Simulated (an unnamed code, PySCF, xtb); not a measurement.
Barrier from R1 to the saddle point P1, each structure at its B3LYP-D3(BJ)/def2-TZVP stationary point, reached from a drawn start; harmonic modes at that level show the others as minima.
R1, F2H2 (SMILES F.F) (charge 0, multiplicity 1):
```xyz
4

F      0.00000    -0.24036    -1.65296
H      0.00000    -0.36527    -0.72957
F      0.00000    -0.14274     1.06189
H      0.00000     0.74837     1.32044
```
P1, F2H2, a first-order saddle point (one imaginary mode, 200i cm⁻¹) (charge 0, multiplicity 1):
```xyz
4

F     -0.75040    -1.09571     0.00001
F      0.75040     1.09571     0.00001
H     -1.02545    -0.20810    -0.00001
H      1.02545     0.20810    -0.00001
```

P less R. No zero-point or thermal terms. One arrangement of each flexible species, with no search for the lowest. No counterpoise correction. No path was followed down from the saddle.

Correlated levels freeze the cores.

Codes used: unnamed code (Gaussian orbitals); PySCF for the D3/D4 terms; xtb for the GFN methods. No computed number here is a measurement.

```
level                         barrier height (meV)
----------------------------  --------------------
GFN1-xTB                                      27.9
GFN2-xTB                                      15.2
HF/aug-cc-pVTZ                                45.2
HF/aug-cc-pVQZ                                48.8
B97M-V/def2-TZVPPD                            38.4
BHLYP/def2-TZVPPD                             52.3
CAM-B3LYP-D3(BJ)/def2-TZVPPD                  51.4
wB97X-V/def2-TZVPPD                            [?]
CCSD/aug-cc-pVQZ                               [?]
```

**Question.** What belongs in the gaps?

**Answer.** 
- wB97X-V/def2-TZVPPD, barrier height (meV): 43.0
- CCSD/aug-cc-pVQZ, barrier height (meV): 46.2

The unnamed code is a quantum-chemistry and plane-wave program.
